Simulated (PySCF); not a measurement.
**How exact exchange moves a shielding**

Molecule: SMILES BC1OCCO1, C₃H₇BO₂.

Geometry (Å), atoms numbered from 1 in this order:
```xyz
13

B     2.0581   -0.3937    1.2423
C     0.7316   -0.2412    0.4448
O    -0.4353   -0.7342    1.0334
C    -1.5029   -0.2620    0.2456
C    -0.8958    0.9246   -0.5389
O     0.4139    1.0284   -0.0384
H     2.1835   -1.3268    1.9940
H     2.9855    0.3256    0.9702
H     1.0150   -0.9127   -0.4359
H    -2.3280    0.0320    0.9116
H    -1.8710   -1.0481   -0.4395
H    -1.4159    1.8783   -0.3675
H    -0.8897    0.7206   -1.6266
```

GIAO shieldings (ppm, equivalent atoms averaged) in PySCF 2.14.0 with density-fitted response routines on the PBE0-D3(BJ)/def2-SVP geometry, basis pcSseg-1, gas phase, non-relativistic:

```tsv
functional	exact exchange (%)	σ(B1)	σ(C2)	σ(C4/C5)	σ(O3/O6)
BLYP	0	18.2	53.8	105.9	230.9
BP86	0	21.6	59.3	111.2	236.9
PBE	0	19.7	59.5	111.7	234.9
B3LYP	20	21.7	62.3	112.0	245.8
mPW1PW91	25	25.5	69.3	117.6	252.3
BHandHLYP	50	28.2	73.6	119.9	264.0
HF	100	43.3	91.8	132.2	289.7
```

**Question.** Fit each shielding as a line in the percentage of exact exchange.

**Answer.** σ(B1) = 19.1 + 0.23 x (rms 1.6 ppm); σ(C2) = 57.6 + 0.34 x (rms 2.3 ppm); σ(C4/C5) = 109.5 + 0.22 x (rms 2.1 ppm); σ(O3/O6) = 235.1 + 0.56 x (rms 2.2 ppm). The functionals also differ in their semilocal parts, which the line can't hold; Hartree–Fock has no correlation at all.

**Question.** What does the line predict for PBE0 (25 %), and what does the run give?

**Answer.** σ(B1): 24.9 predicted, 24.7 computed; σ(C2): 66.1 predicted, 69.7 computed; σ(C4/C5): 115.0 predicted, 118.6 computed; σ(O3/O6): 249.1 predicted, 252.5 computed ppm.

Cost: 8 timed runs behind this (inputs of 13 atoms) needed 8.8 to 27 s of wall time each (median 19 s), on one thread of Arm Neoverse N1. For example: HF/pcSseg-1 NMR shielding, 8.8 s; B3LYP/pcSseg-1 NMR shielding, 18 s; mPW1PW91/pcSseg-1 NMR shielding, 19 s; BHandHLYP/pcSseg-1 NMR shielding, 19 s; BLYP/pcSseg-1 NMR shielding, 26 s; PBE/pcSseg-1 NMR shielding, 27 s. Each time covers all that its run computed. The hosts were shared, so the times are rough.
